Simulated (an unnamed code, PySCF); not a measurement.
Reaction R1 → P1, each structure at its B3LYP-D3(BJ)/def2-TZVP stationary point, reached from a drawn start; harmonic modes at that level show minima.
P1, CH2O2 (SMILES O.[C-]#[O+]) (charge 0, multiplicity 1):
```xyz
5

C      0.0001     0.0293     1.6180
O     -0.0001     0.0631     2.7405
H      0.0002    -0.2405    -0.6903
O     -0.0001    -0.3688    -1.6462
H     -0.0001     0.5170    -2.0221
```
R1, CH2O2 (SMILES O.[C-]#[O+]) (charge 0, multiplicity 1):
| atom | x (Å) | y (Å) | z (Å) |
|---|---|---|---|
| C | 0.0000 | -0.1319 | -2.6867 |
| O | 0.0000 | -0.0437 | -1.5644 |
| H | 0.0000 | 0.4408 | 0.7272 |
| O | 0.0000 | 0.3424 | 1.6848 |
| H | 0.0000 | -0.6076 | 1.8392 |

P less R. No zero-point or thermal terms. One arrangement of each flexible species, with no search for the lowest. No counterpoise correction.

Correlated levels freeze the cores. CBS: X⁻³ extrapolation of the correlation energy, Hartree–Fock from the larger set.

Programs: the unnamed code with Gaussian orbitals; PySCF for the D3/D4 terms. No computed number here is a measurement.

**Question.** Predict the reaction energy from BLYP-D4/def2-TZVPPD.

**Answer.** -1.1 kcal/mol

**Question.** What reaction energy does MP2/CBS(aug-cc-pVTZ, aug-cc-pVQZ) + ΔCCSD(T)/aug-cc-pVTZ give?

**Answer.** -0.9 kcal/mol

**Question.** Give the reaction energy at the level CAM-B3LYP/def2-TZVPPD.

**Answer.** -1.0 kcal/mol
